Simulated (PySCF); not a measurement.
Compound: WCp(NO)2F, C5H5FN2O2W (singlet state).
Structure used (PBE0-D3(BJ)/def2-SVP), in Å, numbered top down from 1:
```xyz
16
C5H5FN2O2W angstrom
W     -0.090   -0.165   -0.957
C     -1.296    0.008    1.110
C     -0.263    0.997    1.059
C      0.986    0.327    1.056
C      0.734   -1.081    1.106
C     -0.670   -1.262    1.141
H     -2.368    0.198    1.131
H     -0.414    2.076    1.043
H      1.968    0.800    1.038
H      1.485   -1.869    1.122
H     -1.186   -2.221    1.123
N      1.477    0.057   -1.859
O      2.560    0.312   -2.224
N     -0.814    1.245   -1.852
O     -1.233    2.274   -2.219
F     -0.910   -1.732   -1.751
```

Level of theory: PySCF 2.14.0, PBE0-D3(BJ)/def2-SVP geometry optimisation, gas phase, def2 core potentials past Kr.

**Question.** Which atoms are bound to W1, and at what distances?

**Answer.** 8 atoms: N14 1.821 Å, N12 1.822 Å, F16 1.939 Å, C3 2.333 Å, C4 2.335 Å, C2 2.399 Å, C5 2.402 Å, C6 2.437 Å. The nearest atom not counted as bound is O15, at 2.98 Å (others tie with it).

**Question.** List the angles at W1, the widest 15.

**Answer.** 
```
     angle  degrees  distance of the outer atoms (Å)
 C5–W1–N14    148.7                             4.07
 C2–W1–N12    148.3                             4.06
 C3–W1–F16    136.5                             3.97
 C4–W1–F16    135.9                             3.96
 C6–W1–N12    133.3                             3.92
 C6–W1–N14    132.6                             3.91
 C4–W1–N14    116.4                             3.54
 C3–W1–N12    115.5                             3.53
N12–W1–F16    105.0                             2.99
N14–W1–F16    104.8                             2.98
 C2–W1–F16    101.4                             3.37
 C5–W1–F16    100.9                             3.36
 C5–W1–N12    100.2                             3.26
 C2–W1–N14     99.7                             3.25
 C3–W1–N14     90.5                             2.97
```

**Question.** Describe the arrangement about W1 in numbers.

**Answer.** Angles from 34.0° to 148.7°. Some of the bound atoms are bonded to each other. The W–C distances aren't all alike: 2.333 to 2.437 Å. Differences among atoms that Cs makes equivalent are scatter left by the optimiser.

**Question.** What are the other bond lengths?

**Answer.** C2–C3, C4–C5 1.432 Å; C2–C6, C3–C4, C5–C6 1.416 Å; N12–O13, N14–O15 1.170 Å. (A selection.)

**Question.** Give some angles away from the centre.

**Answer.** W1–C2–C3 69.9°, W1–C2–C6 74.4°, C3–C2–C6 107.5°, W1–C3–C2 74.9°, W1–C3–C4 72.4°, C2–C6–C5 108.9°, W1–N12–O13 167.5°.

**Question.** What are the rotational constants (commonest isotopes, rigid rotor)?

**Answer.** A = 1161, B = 883.4, C = 794.3 MHz: an asymmetric top.

Point group: Cs (every atom within 0.08 Å of its image). Charge 0, singlet. Stationary, but not proved a minimum.

Timing: the PBE0-D3(BJ)/def2-SVP geometry optimisation behind this (16 atoms in its input) took 6 min of wall time on one thread of Arm Neoverse V2, with a peak memory of 0.92 GiB. The host was shared, so the time is rough.
